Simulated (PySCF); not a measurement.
Isomers of C5H11ClSi2.

All values: PBE0/pcSseg-1 (PySCF) at GFN2-xTB geometries, gas phase, one conformer each.

Problem. Rank by the highest Hirshfeld charge on any atom, lowest value first.
A. `[CH2:1]=[C:2]=[C:3]([SiH3:4])[Si@@H:5]([Cl:6])[CH2:7][CH3:8]` with C2–C3–Si5–Cl6 -118°, C3–Si5–C7–C8 -178°
B. `[CH3:1][C:2]1=[CH:3][SiH2:4][Si@H:5]1[CH2:6][CH2:7][Cl:8]` with Si4–Si5–C6–C7 -96°, Si5–C6–C7–Cl8 54°
C. `[SiH3:1][C:2]1=[CH:3][SiH2:4][C@H:5]1[CH2:6][CH2:7][Cl:8]` with Si4–C5–C6–C7 -71°, C5–C6–C7–Cl8 -64°
D. `[CH3:1][C:2]1=[CH:3][SiH2:4][C@H:5]1[CH2:6][SiH2:7][Cl:8]` with Si4–C5–C6–Si7 -76°, C5–C6–Si7–Cl8 178°
E. `[CH2:1]=[C:2]=[C:3]([CH3:4])[Si@@H:5]([Cl:6])[SiH2:7][CH3:8]` with C2–C3–Si5–Cl6 0°, C3–Si5–Si7–C8 -165°

Solution. B (+0.247 e), E (+0.273 e), C (+0.334 e), D (+0.346 e), A (+0.365 e).

Problem. Rank by dipole moment, lowest first.
A. `[CH3:1][C:2]1=[CH:3][SiH2:4][C@@H:5]1[SiH2:6][CH2:7][Cl:8]` with Si4–C5–Si6–C7 69°, C5–Si6–C7–Cl8 -176°
B. `[CH2:1]=[C:2]=[C:3]([CH3:4])[Si@@H:5]([Cl:6])[SiH2:7][CH3:8]` with C2–C3–Si5–Cl6 0°, C3–Si5–Si7–C8 -165°
C. `[CH2:1]=[C:2]([Cl:3])[C@H:4]1[CH2:5][SiH2:6][CH2:7][SiH2:8]1` with C1–C2–C4–C5 -3°, C2–C4–C5–Si6 169°, C4–C5–Si6–C7 -37°, C5–Si6–C7–Si8 15°, Si6–C7–Si8–C4 6°
D. `[Cl:1][CH2:2][SiH2:3][C@@H:4]1[CH:5]=[CH:6][SiH2:7][CH2:8]1` with Cl1–C2–Si3–C4 -179°, C2–Si3–C4–C5 -173°, Si3–C4–C5–C6 -108°, C5–C6–Si7–C8 -8°, C6–Si7–C8–C4 15°, Si3–C4–C8–Si7 101°
E. `[CH2:1]=[C:2]=[C:3]([SiH3:4])[Si@@H:5]([Cl:6])[CH2:7][CH3:8]` with C2–C3–Si5–Cl6 -118°, C3–Si5–C7–C8 -178°

Solution. B (1.55 D), C (1.80 D), E (2.02 D), D (2.24 D), A (2.68 D).

Problem. Rank by the lowest Hirshfeld charge on any atom, lowest value first.
A. `[CH2:1]=[C:2]([Cl:3])[C@H:4]1[CH2:5][SiH2:6][CH2:7][SiH2:8]1` with C1–C2–C4–C5 -3°, C2–C4–C5–Si6 169°, C4–C5–Si6–C7 -37°, C5–Si6–C7–Si8 15°, Si6–C7–Si8–C4 6°
B. `[Cl:1][CH2:2][SiH2:3][C@@H:4]1[CH:5]=[CH:6][SiH2:7][CH2:8]1` with Cl1–C2–Si3–C4 -179°, C2–Si3–C4–C5 -173°, Si3–C4–C5–C6 -108°, C5–C6–Si7–C8 -8°, C6–Si7–C8–C4 15°, Si3–C4–C8–Si7 101°
C. `[SiH3:1][C:2]1=[CH:3][SiH2:4][C@H:5]1[CH2:6][CH2:7][Cl:8]` with Si4–C5–C6–C7 -71°, C5–C6–C7–Cl8 -64°
D. `[CH2:1]=[C:2]=[C:3]([CH3:4])[Si@@H:5]([Cl:6])[SiH2:7][CH3:8]` with C2–C3–Si5–Cl6 0°, C3–Si5–Si7–C8 -165°

Solution. A (-0.252 e), D (-0.208 e), B (-0.159 e), C (-0.142 e).

All values together:

```
                      SMILES  μ (D)  HOMO (eV)  LUMO (eV)  lowest IAO charge (e)  highest IAO charge (e)  lowest Hirshfeld charge (e)  highest Hirshfeld charge (e)
 CC1=C[SiH2][C@@H]1[SiH2]CCl   2.68      -7.20      -0.14             -0.655 (C)             +0.759 (Si)                   -0.204 (C)                   +0.338 (Si)
      CC1=C[SiH2][Si@H]1CCCl   2.57      -7.47      -0.19             -0.533 (C)             +0.581 (Si)                   -0.166 (C)                   +0.247 (Si)
 [SiH3]C1=C[SiH2]C[C@@H]1CCl   1.80      -7.78      -0.95             -0.544 (C)             +0.731 (Si)                   -0.165 (C)                   +0.337 (Si)
  C=C=C(C)[Si@@H](Cl)[SiH2]C   1.55      -7.32      -0.52             -0.699 (C)             +0.657 (Si)                   -0.208 (C)                   +0.273 (Si)
  [SiH3]C1=C[SiH2][C@H]1CCCl   1.89      -7.65      -0.72             -0.408 (C)             +0.714 (Si)                   -0.142 (C)                   +0.334 (Si)
 ClC[SiH2][C@@H]1C=C[SiH2]C1   2.24      -7.18      -0.34             -0.537 (C)             +0.770 (Si)                   -0.159 (C)                   +0.334 (Si)
  CC1=C[SiH2][C@H]1C[SiH2]Cl   2.05      -7.41      -0.07             -0.542 (C)             +0.809 (Si)                   -0.165 (C)                   +0.346 (Si)
  C=C=C([SiH3])[Si@@H](Cl)CC   2.02      -7.27      -0.61             -0.604 (C)             +0.946 (Si)                   -0.203 (C)                   +0.365 (Si)
C=C(Cl)[C@H]1C[SiH2]C[SiH2]1   1.80      -7.14       0.14             -0.838 (C)             +0.761 (Si)                   -0.252 (C)                   +0.348 (Si)
```

Conformers: `[CH3:1][C:2]1=[CH:3][SiH2:4][C@@H:5]1[SiH2:6][CH2:7][Cl:8]` with Si4–C5–Si6–C7 69°, C5–Si6–C7–Cl8 -176°; `[CH3:1][C:2]1=[CH:3][SiH2:4][Si@H:5]1[CH2:6][CH2:7][Cl:8]` with Si4–Si5–C6–C7 -96°, Si5–C6–C7–Cl8 54°; `[SiH3:1][C:2]1=[CH:3][SiH2:4][CH2:5][C@@H:6]1[CH2:7][Cl:8]` with C5–C6–C7–Cl8 66°, C2–C3–Si4–C5 -10°, C3–Si4–C5–C6 20°, Si4–C5–C6–C7 93°, Si1–C2–C6–C5 -161°; `[CH2:1]=[C:2]=[C:3]([CH3:4])[Si@@H:5]([Cl:6])[SiH2:7][CH3:8]` with C2–C3–Si5–Cl6 0°, C3–Si5–Si7–C8 -165°; `[SiH3:1][C:2]1=[CH:3][SiH2:4][C@H:5]1[CH2:6][CH2:7][Cl:8]` with Si4–C5–C6–C7 -71°, C5–C6–C7–Cl8 -64°; `[Cl:1][CH2:2][SiH2:3][C@@H:4]1[CH:5]=[CH:6][SiH2:7][CH2:8]1` with Cl1–C2–Si3–C4 -179°, C2–Si3–C4–C5 -173°, Si3–C4–C5–C6 -108°, C5–C6–Si7–C8 -8°, C6–Si7–C8–C4 15°, Si3–C4–C8–Si7 101°; `[CH3:1][C:2]1=[CH:3][SiH2:4][C@H:5]1[CH2:6][SiH2:7][Cl:8]` with Si4–C5–C6–Si7 -76°, C5–C6–Si7–Cl8 178°; `[CH2:1]=[C:2]=[C:3]([SiH3:4])[Si@@H:5]([Cl:6])[CH2:7][CH3:8]` with C2–C3–Si5–Cl6 -118°, C3–Si5–C7–C8 -178°; `[CH2:1]=[C:2]([Cl:3])[C@H:4]1[CH2:5][SiH2:6][CH2:7][SiH2:8]1` with C1–C2–C4–C5 -3°, C2–C4–C5–Si6 169°, C4–C5–Si6–C7 -37°, C5–Si6–C7–Si8 15°, Si6–C7–Si8–C4 6°.

Timing: 9 timed runs behind this (PBE0/pcSseg-1 NMR shielding; inputs of 19 atoms) needed 40 s to 2 min of wall time each (median 76 s), on one thread of various AMD EPYC, Arm Neoverse and Intel Xeon processors. The hosts were shared with other jobs.
